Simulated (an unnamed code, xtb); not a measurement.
One start relaxed at several levels (xtb for GFN2-xTB, else the unnamed code in def2-TZVP; the unnamed code runs unrestricted): [Si(OH)4]+ (intended: bonds 4 H–O, 4 O–Si), positions of O1 and Si2 exchanged.

```xyz
9

O      0.0000     0.0000     0.0000
Si    -1.4316     0.1712    -0.7490
O     -0.3035     0.0320     1.5957
O      0.6532    -1.3799    -0.5557
O      1.0818     1.1767    -0.2911
H     -2.0455     0.8170    -0.4124
H      0.4291     0.1391     2.1950
H      0.0909    -2.1430    -0.6487
H      1.5255     1.1868    -1.1339
```
Charge +1, spin multiplicity 2.

Bonds are judged by distance (1.2 times the sum of covalent radii, 1.32 for bridging hydrogen, 1.5 where pieces are held stiffly; atoms across a flat four-ring of two O, N, S or halogen bridges, and doubly bridged s-block atoms, are not joined).

The multiplicity alone is fixed; the levels may sit in different spatial states.

```json
[
 {"level": "GFN2-xTB", "first stationary point": "minimum", "lowering from it (kcal/mol)": "0.0", "final structure": "complex of H2O3 + H2OSi (closest contact O···Si 2.3 Å, total charge +1)", "point group": "C1", "O–O bonds (Å)": "1.390", "O–Si bonds (Å)": "1.561", "O–H bonds (Å)": "0.965 to 0.977", "lowest mode (cm⁻¹)": "25", "rough cost (core-s, shared machine)": "-"},
 {"level": "PBE", "first stationary point": "minimum", "lowering from it (kcal/mol)": "0.0", "final structure": "lost O–H, Si–O, Si–O; formed O–O, O–O, Si–H (bonds: 3 H–O, 1 H–Si, 2 O–O, 2 O–Si)", "point group": "C1", "O–O bonds (Å)": "1.455 to 1.459", "O–Si bonds (Å)": "1.609 to 1.946", "O–H bonds (Å)": "0.974 to 0.991", "lowest mode (cm⁻¹)": "52", "rough cost (core-s, shared machine)": "400"},
 {"level": "PBE0", "first stationary point": "minimum", "lowering from it (kcal/mol)": "0.0", "final structure": "(withheld)", "point group": "(withheld)", "O–O bonds (Å)": "(withheld)", "O–Si bonds (Å)": "(withheld)", "O–H bonds (Å)": "(withheld)", "lowest mode (cm⁻¹)": "24", "rough cost (core-s, shared machine)": "1000"}
]
```

### Question
Estimate the withheld PBE0 entries.

### Answer

- PBE0, final structure: lost O–H, Si–O; formed O–O, Si–H (bonds: 3 H–O, 1 H–Si, 1 O–O, 3 O–Si)
- PBE0, point group: Cs
- PBE0, O–O bonds (Å): 1.296
- PBE0, O–Si bonds (Å): 1.585 to 1.905
- PBE0, O–H bonds (Å): 0.960 to 0.985

GFN2-xTB: Another start of this set ends 142.5 kcal/mol lower at this level (the intended structure, bonds 4 H–O, 4 O–Si; D2).
GFN2-xTB: Which piece holds the charge and spin is not read from the run.
GFN2-xTB: This xTB method has no spin polarisation; the multiplicity only sets the occupations.
PBE: Another start of this set ends 182.0 kcal/mol lower at this level (the intended structure, bonds 4 H–O, 4 O–Si; C2).
PBE, PBE0: At the end point <S²> = 0.75.
PBE0: Another start of this set ends 79.3 kcal/mol lower at this level (the intended structure, bonds 4 H–O, 4 O–Si; C2).
